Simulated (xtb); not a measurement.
xtb was given this input:
```
$ xtb mol.xyz --gfn 0 --etemp 10 --json

# file mol.xyz
10

O      1.38862697    -0.50655432     0.02194566
C      0.63163470     0.66843375    -0.19835464
C     -0.80964679     0.23574802    -0.47099206
O     -1.37630039    -0.40343259     0.64080028
H      2.30215418    -0.26736004     0.20373679
H      0.65745438     1.31370296     0.68995200
H      1.01699273     1.22851647    -1.06037086
H     -1.42832720     1.11028504    -0.68117583
H     -0.81625899    -0.43066573    -1.34505395
H     -0.76255508    -1.09967399     0.90702455
```

Problem. What is the computed partial charges in atom order (GFN0-xTB run with xtb)?

Solution. O1 -0.56, C2 0.05, C3 0.10, O4 -0.54, H5 0.31, H6 0.08, H7 0.05, H8 0.07, H9 0.09, H10 0.35

Problem. What total energy (a free energy at this electronic temperature) does GFN0-xTB give?

Solution. -14.0772 Eh

Problem. Predict the HOMO-LUMO gap from GFN0-xTB.

Solution. 6.55 eV
